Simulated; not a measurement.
Coupled-cluster diagnostics for diborane mono OMe (CH₈B₂O).

Geometry of the singlet (r2SCAN-D4/def2-SVP):

```tsv
atom	x (Å)	y (Å)	z (Å)
B1	-0.9591	-0.4596	-0.0502
O2	-0.8060	0.3583	1.0256
C3	0.3892	1.0655	1.2806
H4	-2.0133	-1.0246	-0.1917
H5	-0.6049	0.1389	-1.2688
B6	0.3283	-0.7521	-1.2864
H7	1.3998	-0.2116	-1.1924
H8	0.0649	-1.5002	-2.1908
H9	0.0750	-1.3963	-0.1975
H10	1.2446	0.3785	1.4044
H11	0.6256	1.7640	0.4588
H12	0.2560	1.6392	2.2083
```

Correlated methods freeze 4 core orbitals.

Question: Estimate the CCSD(T) correlation energy, the shares of MP2 and (T), T1 and the reference's ⟨S²⟩ for: charge 0, singlet, own geometry in def2-TZVPP; and the rough time on 4 threads of Intel Xeon Platinum 8559C on a shared host.

Answer: 
```csv
state,basis,correlation (eV),MP2 share (%),(T) share (%),T1,⟨S²⟩ (pure),wall time
"charge 0, singlet, own geometry",def2-TZVPP,-20.055,90.4,3.5,0.013,0.00 (0.00),1.8 min
```
Customary marks for T1 are 0.02 (closed shells), 0.045 (open shells) and about 0.05 (3d metals). T1 stays under 0.02 throughout.
